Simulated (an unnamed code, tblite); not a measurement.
Cost and result up the ladder for Nb(OEt)5 (C10H25NbO5) (41 atoms). Total charge 0; singlet. Geometry: PBE-D4/def2-SVP.

Cartesian coordinates in Å:
```
Nb 0.207 0.351 -0.002
O 2.038 0.550 0.512
C 3.246 0.309 1.173
C 3.037 -0.392 2.513
H 3.919 -0.295 0.518
H 3.760 1.287 1.331
H 4.005 -0.540 3.033
H 2.372 0.208 3.166
H 2.565 -1.386 2.369
O -1.616 -0.111 -0.471
C -2.392 -1.189 -0.919
C -3.023 -0.902 -2.277
H -1.735 -2.090 -0.983
H -3.189 -1.408 -0.168
H -3.636 -1.764 -2.614
H -3.678 -0.009 -2.231
H -2.239 -0.717 -3.039
O 0.559 -1.479 -0.554
C 1.730 -2.230 -0.789
C 2.492 -1.749 -2.019
H 2.396 -2.203 0.106
H 1.428 -3.295 -0.923
H 3.382 -2.384 -2.206
H 1.844 -1.787 -2.919
H 2.833 -0.702 -1.884
O 0.248 1.752 -1.298
C -0.720 2.481 -2.026
C -1.180 3.718 -1.265
H -0.266 2.773 -3.001
H -1.590 1.818 -2.245
H -1.915 4.294 -1.864
H -1.662 3.433 -0.308
H -0.322 4.381 -1.035
O -0.412 0.781 1.765
C -1.628 0.580 2.455
C -1.655 -0.773 3.157
H -1.739 1.402 3.198
H -2.478 0.656 1.737
H -2.600 -0.904 3.723
H -1.578 -1.598 2.418
H -0.809 -0.866 3.868
```

The unnamed code on 2 threads of AMD EPYC 7R13 on a shared host and a share (18 GiB) of an NVIDIA H100 80GB HBM3; xTB runs through tblite on one thread. Times are rough, summed over both states, and most runs start from the orbitals of an earlier one. PBE0-D4/def2-TZVP serves as the yardstick here, not as an exact answer. The other state is a doublet.

In the def2 sets Nb takes a core potential; there is no spin–orbit coupling. The xTB rows come from tblite. B3LYP takes the VWN-RPA correlation. Single mean-field runs in def2-TZVP are fitted with def2-universal-jkfit. HOMO above LUMO, or a gap near zero within one spin, warns that the state may not be the lowest or that an electron is smeared out.

Raw xTB energies of ions are shifted by several eV.

```csv
level,functions,wall time,vertical IE (eV),difference from PBE0-D4/def2-TZVP (eV),remarks
GFN2-xTB,94,–,12.42,3.53,–
GFN1-xTB,119,–,13.13,4.24,–
PBE-D4/def2-TZVP,655,32 s,8.17,-0.72,gap within one spin near zero (+1 doublet)
B3LYP-D4/def2-TZVP (with forces),655,40 s,8.86,-0.03,–
PBE0-D4/def2-TZVP,655,41 s,8.89,0.00,–
```
